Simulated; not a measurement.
Reactions of CH₈O₂Si₂ (`CO[SiH2][SiH2]O`).

Program: an electronic-structure code. Geometries: PBE0-D4/def2-TZVP. ΔE: electronic, gas phase. CCSD(T)/CBS is the MP2 limit (def2-TZVPP, def2-QZVPP) plus CCSD(T) − MP2 in def2-TZVPP, frozen cores. This one scheme is used for every species, atoms too. For atomizations the MP2-based limit and the directly extrapolated one differ by several kJ/mol either way, and by 10 to 25 for some Ge, Se and Sn compounds, so smaller differences from it don't rank the levels. Functionals use def2-TZVPP. Open shells (•) are unrestricted, without spin–orbit coupling. Spin–orbit coupling would lower the free atoms: a little for C, O, Si. One conformer a species, not always the lowest.

```tsv
reaction	CCSD(T)/CBS(def2) (eV)
`CO[SiH2][SiH2]O` → `CO[SiH2]`• + `O[SiH2]`•	3.45
`CO[SiH2][SiH2]O` + `OCS[SiH3]` → `OC[SiH2]O` + `CO[SiH2]S[SiH3]`	-1.21
`CO[SiH2][SiH2]O` → C• + 8 H• + 2 O• + 2 Si•	47.39
`CO[SiH2][SiH2]O` + `[SiH3]S` → `CO[SiH2]S[SiH3]` + `O[SiH3]`	-0.93
`CO[SiH2][SiH2]O` + `C[SiH3]` → `CO[SiH2]C[SiH3]` + `O[SiH3]`	?
`CO[SiH2][SiH2]O` + `NB(S)O[SiH3]` → `O[SiH2][SiH2]O[SiH3]` + `COB(N)S`	-0.10
`CO[SiH2][SiH2]O` + CH₃SH → `CO[SiH2]SC` + `O[SiH3]`	?
`CO[SiH2][SiH2]O` + `NC=O` → `O=CN[SiH2]O` + `CO[SiH3]`	-0.92
`CO[SiH2][SiH2]O` → `O[SiH2][SiH3]` + `C=O`	?
`CO[SiH2][SiH2]O` + `BCC#C` → `B[SiH2][SiH2]O` + `C#CCOC`	1.92
```

Task: Fill in the missing values. (An estimate is asked.)

Result: Computed: `CO[SiH2][SiH2]O` + `C[SiH3]` → `CO[SiH2]C[SiH3]` + `O[SiH3]`: -0.23 eV; `CO[SiH2][SiH2]O` + CH₃SH → `CO[SiH2]SC` + `O[SiH3]`: -0.87 eV; `CO[SiH2][SiH2]O` → `O[SiH2][SiH3]` + `C=O`: +1.96 eV.

Largest T1 diagnostic: 0.016, for `NC=O`.

Wall times of runs on species here (4 to 15 atoms): PBE0-D4/def2-TZVPP single point (23 runs), 0.3 to 12 s each on 2 to 4 threads, plus one NVIDIA H100 GPU for 2 of the runs; PBE0-D4/def2-TZVP vibrational analysis (21 runs), 4 s to 4 min each on 2 to 4 threads, plus one NVIDIA H100 GPU for 2 of the runs. They ran on various AMD EPYC, Arm Neoverse and Intel Xeon processors (where recorded). Some hosts and some GPUs were shared, and the program was a development build.
